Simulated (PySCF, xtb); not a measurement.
C₅H₇F, SMILES C#CC[C@@H](C)F. The values are those of a single conformer.

Harmonic wavenumbers (cm⁻¹) from GFN2-xTB (xtb) at its own minimum, in rising order: 70, 141, 191, 294, 319, 349, 411, 590, 642, 685, 836, 900, 936, 981, 1070, 1088, 1146, 1191, 1273, 1310, 1322, 1400, 1429, 1474, 1485, 2298, 2889, 2959, 2970, 3047, 3050, 3052, 3400.

What does PBE0-D3(BJ)/def2-SVP run with PySCF 2.14.0 give at its own minimum? (An estimate is asked for; the answer gives what the named calculation found.)

88, 151, 242, 335, 356, 378, 441, 667, 693, 708, 827, 891, 933, 984, 1077, 1121, 1180, 1249, 1339, 1362, 1381, 1416, 1424, 1455, 1470, 2251, 3056, 3066, 3070, 3119, 3170, 3177, 3491. Paired by order, the mean absolute difference is 48 cm⁻¹ and the zero-point energies are 64.6 and 66.6 kcal/mol.
